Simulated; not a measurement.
Results of a calculation; reference values are marked as such.
Cm3+, 93 electrons, occupied as [Rn] 5f6.75 7s0.25 (fractional occupations, a model configuration). Level of theory: Dirac Kohn-Sham, PBE, spin-unpolarised, spherical densities, point nucleus; open shells are shared between the two j in proportion to 2j + 1 (a radial shooting solver on a logarithmic mesh with Libxc functionals). Some entries of the table are withheld. Estimate them.

| orbital | occ. | eigenvalue (eV) | <r^2> (bohr^2) | r(max) (bohr) |
|---|---|---|---|---|
| 1s1/2 | 2 | -128668.6 | 0.0002309 | 0.007484 |
| 2s1/2 | 2 | -24447.97 | 0.003379 | 0.04538 |
| 2p1/2 | 2 | -23596.64 | (1) | 0.03200 |
| 2p3/2 | 4 | -18852.03 | (2) | 0.04148 |
| 3s1/2 | 2 | -6276.796 | 0.02191 | 0.1284 |
| 3p1/2 | 2 | (3) | 0.01961 | 0.1186 |
| 3p3/2 | 4 | (4) | 0.02568 | 0.1373 |
| 3d3/2 | 4 | -4190.993 | 0.01916 | 0.1053 |
| 3d5/2 | 6 | -3972.548 | 0.02076 | 0.1102 |
| 4s1/2 | 2 | -1660.587 | 0.1007 | 0.2853 |
| 4p1/2 | 2 | -1485.326 | 0.09996 | 0.2809 |
| 4p3/2 | 4 | -1190.876 | 0.1265 | 0.3167 |
| 4d3/2 | 4 | -916.3752 | (5) | 0.3038 |
| 4d5/2 | 6 | -863.0994 | (6) | 0.3139 |
| 4f5/2 | 6 | -501.6966 | 0.1232 | (7) |
| 4f7/2 | 8 | -487.3120 | 0.1271 | (8) |
| 5s1/2 | 2 | -398.1306 | (9) | 0.5860 |
| 5p1/2 | 2 | -328.0085 | 0.4530 | 0.6006 |
| 5p3/2 | 4 | -254.6825 | 0.5733 | 0.6731 |
| 5d3/2 | 4 | -152.6567 | 0.7071 | 0.7189 |
| 5d5/2 | 6 | -141.7069 | 0.7572 | 0.7421 |
| 6s1/2 | 2 | -81.0462 | 1.999 | (10) |
| 6p1/2 | 2 | -60.0967 | 2.460 | 1.335 |
| 6p3/2 | 4 | -47.7252 | 3.265 | 1.529 |
| 5f5/2 | 2.89286 | -32.7465 | 1.665 | 0.9073 |
| 5f7/2 | 3.85714 | -31.2991 | 1.757 | 0.9251 |
| 7s1/2 | 0.25 | -23.7739 | 10.53 | 2.846 |

Answer. 
(1) 2p1/2 <r^2> (bohr^2): 0.002308
(2) 2p3/2 <r^2> (bohr^2): 0.003469
(3) 3p1/2 eigenvalue (eV): -5891.797
(4) 3p3/2 eigenvalue (eV): -4786.161
(5) 4d3/2 <r^2> (bohr^2): 0.1245
(6) 4d5/2 <r^2> (bohr^2): 0.1327
(7) 4f5/2 r(max) (bohr): 0.2643
(8) 4f7/2 r(max) (bohr): 0.2686
(9) 5s1/2 <r^2> (bohr^2): 0.4209
(10) 6s1/2 r(max) (bohr): 1.232

Cost: the run behind this took 0.24 s on one thread of Intel Xeon Platinum 8488C. The host was shared with other jobs, which can slow a run.
